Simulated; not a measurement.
The same redistribution along the group B, Al, Ga, In.

Program: an electronic-structure code. Geometries: PBE0-D4/def2-TZVP. ΔE: electronic, gas phase. CCSD(T)/CBS is the MP2 limit (def2-TZVPP, def2-QZVPP) plus CCSD(T) − MP2 in def2-TZVPP, frozen cores. DFT in def2-TZVPP. def2 core potentials past Kr. For Ga, In outer-core shells are correlated without core-valence functions, which leaves a few kJ/mol of doubt a bond. Scalar relativity is left out up to krypton. Each species was taken in one conformer, which may not be the lowest.

| reaction | PBE-D4 (eV) | PBE0-D4 (eV) | CCSD(T)/CBS(def2) (eV) |
| --- | --- | --- | --- |
| `CB(C)F` + `CO[SiH2]OC` → `COB(C)F` + `CO[SiH2]C` | -0.30 | -0.29 | -0.25 |
| `[CH3][Al]([CH3])[F]` + `CO[SiH2]OC` → `C[O][Al]([CH3])[F]` + `CO[SiH2]C` | -0.29 | -0.29 | -0.28 |
| `[CH3][Ga]([CH3])[F]` + `CO[SiH2]OC` → `C[O][Ga]([CH3])[F]` + `CO[SiH2]C` | 0.46 | 0.49 | 0.53 |
| `[CH3][In]([CH3])[F]` + `CO[SiH2]OC` → `C[O][In]([CH3])[F]` + `CO[SiH2]C` | 0.62 | 0.69 | 0.69 |

Largest T1 diagnostic: 0.016, for `C[O][In]([CH3])[F]`.

Wall times of runs on species here: CCSD(T)/def2-TZVPP single point (10 runs), 7 s to 5.6 min each. They ran on 2 to 4 threads of various AMD EPYC, Arm Neoverse and Intel Xeon processors (where recorded), plus one NVIDIA H100 GPU for one of the runs. Some shared hosts and GPUs; development build.
